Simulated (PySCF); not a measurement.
Isomers of C4H9FSi.

All values: PBE0/pcSseg-1 (PySCF) at GFN2-xTB geometries, gas phase, one conformer each.

**Question.** Rank by HOMO–LUMO gap, lowest first.
A. `[CH2:1]=[C:2]([F:3])[CH2:4][SiH2:5][CH3:6]` with C1–C2–C4–Si5 -107°, C2–C4–Si5–C6 -179°
B. `[F:1][SiH:2]1[CH2:3][CH2:4][CH2:5][CH2:6]1` with F1–Si2–C3–C4 -128°, Si2–C3–C4–C5 38°, C3–C4–C5–C6 -51°, C4–C5–C6–Si2 37°
C. `[CH3:1]/[CH:2]=[C:3](/[SiH3:4])[CH2:5][F:6]` with C2–C3–C5–F6 179°
D. `[F:1][CH2:2][C@@H:3]1[CH2:4][CH2:5][SiH2:6]1` with F1–C2–C3–C4 64°, C2–C3–C4–C5 -136°, C3–C4–C5–Si6 13°, C4–C5–Si6–C3 -11°, C2–C3–Si6–C5 130°

**Answer.** C (7.21 eV), A (7.56 eV), D (8.21 eV), B (8.97 eV).

**Question.** Rank by LUMO energy, lowest first.
A. `[CH2:1]=[C:2]([F:3])[CH2:4][SiH2:5][CH3:6]` with C1–C2–C4–Si5 -107°, C2–C4–Si5–C6 -179°
B. `[CH3:1]/[CH:2]=[C:3](/[SiH3:4])[CH2:5][F:6]` with C2–C3–C5–F6 179°
C. `[F:1][CH2:2][C@@H:3]1[CH2:4][CH2:5][SiH2:6]1` with F1–C2–C3–C4 64°, C2–C3–C4–C5 -136°, C3–C4–C5–Si6 13°, C4–C5–Si6–C3 -11°, C2–C3–Si6–C5 130°
D. `[F:1][SiH:2]1[CH2:3][CH2:4][CH2:5][CH2:6]1` with F1–Si2–C3–C4 -128°, Si2–C3–C4–C5 38°, C3–C4–C5–C6 -51°, C4–C5–C6–Si2 37°

**Answer.** B (-0.14 eV), C (0.30 eV), A (0.51 eV), D (0.81 eV).

**Question.** Rank by dipole moment, highest first.
A. `[F:1][CH2:2][C@@H:3]1[CH2:4][CH2:5][SiH2:6]1` with F1–C2–C3–C4 64°, C2–C3–C4–C5 -136°, C3–C4–C5–Si6 13°, C4–C5–Si6–C3 -11°, C2–C3–Si6–C5 130°
B. `[CH2:1]=[C:2]([F:3])[CH2:4][SiH2:5][CH3:6]` with C1–C2–C4–Si5 -107°, C2–C4–Si5–C6 -179°
C. `[F:1][SiH:2]1[CH2:3][CH2:4][CH2:5][CH2:6]1` with F1–Si2–C3–C4 -128°, Si2–C3–C4–C5 38°, C3–C4–C5–C6 -51°, C4–C5–C6–Si2 37°
D. `[CH3:1]/[CH:2]=[C:3](/[SiH3:4])[CH2:5][F:6]` with C2–C3–C5–F6 179°

**Answer.** D (2.52 D), B (2.06 D), C (1.89 D), A (1.70 D).

All values together:

```csv
SMILES,μ (D),HOMO (eV),LUMO (eV),lowest IAO charge (e),highest IAO charge (e),lowest Hirshfeld charge (e),highest Hirshfeld charge (e)
C/C=C(/[SiH3])CF,2.52,-7.35,-0.14,-0.431 (C),+0.608 (Si),-0.113 (C),+0.290 (Si)
F[SiH]1CCCC1,1.89,-8.16,0.81,-0.576 (C),+1.197 (Si),-0.216 (F),+0.449 (Si)
C=C(F)C[SiH2]C,2.06,-7.05,0.51,-0.719 (C),+0.783 (Si),-0.212 (C),+0.353 (Si)
FC[C@@H]1CC[SiH2]1,1.70,-7.91,0.30,-0.540 (C),+0.727 (Si),-0.162 (C),+0.343 (Si)
```

Conformers: `[CH3:1]/[CH:2]=[C:3](/[SiH3:4])[CH2:5][F:6]` with C2–C3–C5–F6 179°; `[F:1][SiH:2]1[CH2:3][CH2:4][CH2:5][CH2:6]1` with F1–Si2–C3–C4 -128°, Si2–C3–C4–C5 38°, C3–C4–C5–C6 -51°, C4–C5–C6–Si2 37°; `[CH2:1]=[C:2]([F:3])[CH2:4][SiH2:5][CH3:6]` with C1–C2–C4–Si5 -107°, C2–C4–Si5–C6 -179°; `[F:1][CH2:2][C@@H:3]1[CH2:4][CH2:5][SiH2:6]1` with F1–C2–C3–C4 64°, C2–C3–C4–C5 -136°, C3–C4–C5–Si6 13°, C4–C5–Si6–C3 -11°, C2–C3–Si6–C5 130°.

Run times: 4 timed runs behind this (PBE0/pcSseg-1 NMR shielding; inputs of 15 atoms) needed 15 to 30 s of wall time each, on one thread of Arm Neoverse V1 or Arm Neoverse V2 (where recorded). Some hosts were shared, so the times are rough.
